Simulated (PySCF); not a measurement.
## Two-component Hartree-Fock for Db⁵⁺ (dubnium, charge +5)

Start: [Rn] 5f14. Calculated with PySCF 2.14 in dyall-v2z with one added diffuse shell each of s, p, d, f type (27s24p17d13f, 275 functions): generalised Hartree-Fock with the X2C-1e Hamiltonian and a Gaussian nucleus; spin-orbit coupling (SO) screened by Boettger's factors.

```
spinor shell  electrons  ε, screened SO (eV)  weight of nominal j (screened SO)  rms radius, screened SO (bohr)
       1s1/2          2            -161775.9                              1.000                          0.0123
       2s1/2          2             -32139.7                              1.000                          0.0500
       2p1/2          2             -31130.6                              1.000                          0.0412
       2p3/2          4             -23576.8                              1.000                          0.0526
       3s1/2          2              -8586.1                              1.000                           0.128
       3p1/2          2              -8120.6                              1.000                           0.121
       3p3/2          4              -6304.7                              1.000                           0.143
       3d3/2          4              -5600.5                              1.000                           0.124
       3d5/2          6              -5263.2                              1.000                           0.129
       4s1/2          2              -2445.5                              1.000                           0.273
       4p1/2          2              -2225.0                              1.000                           0.271
       4p3/2          4              -1715.6                              1.000                           0.312
       4d3/2          4              -1374.4                              1.000                           0.307
       4d5/2          6              -1284.6                              1.000                           0.318
       4f5/2          6              -833.11                              1.000                           0.299
       4f7/2          8              -807.86                              1.000                           0.304
       5s1/2          2              -646.11                              1.000                           0.550
       5p1/2          2              -550.36                              1.000                           0.566
       5p3/2          4              -414.14                              1.000                           0.650
       5d3/2          4              -273.30                              1.000                           0.707
       5d5/2          6              -252.37                              1.000                           0.736
       6s1/2          2              -150.64                              1.000                            1.18
       6p1/2          2              -116.94                              1.000                            1.28
       6p3/2          4              -90.722                              1.000                            1.51
       5f5/2          6              -89.348                              1.000                           0.943
       5f7/2          8              -85.639                              1.000                           0.969
```

```csv
quantity,screened SO
E (hartree),-39664.20090
M_J,0
⟨J²⟩,0.000
⟨L²⟩,0.785
⟨S²⟩,0.785
```

Breit and QED terms are absent; they matter most for the inner s and p1/2 levels.

Densities and radii are taken from the X2C orbitals without a picture-change correction, which distorts them close to the nucleus.

Run time: the PySCF run behind this took 49 s of wall time on 8 threads of Arm Neoverse V1. The host was shared with other jobs, which can slow a run. Work shared with other runs, such as the integrals, isn't counted.
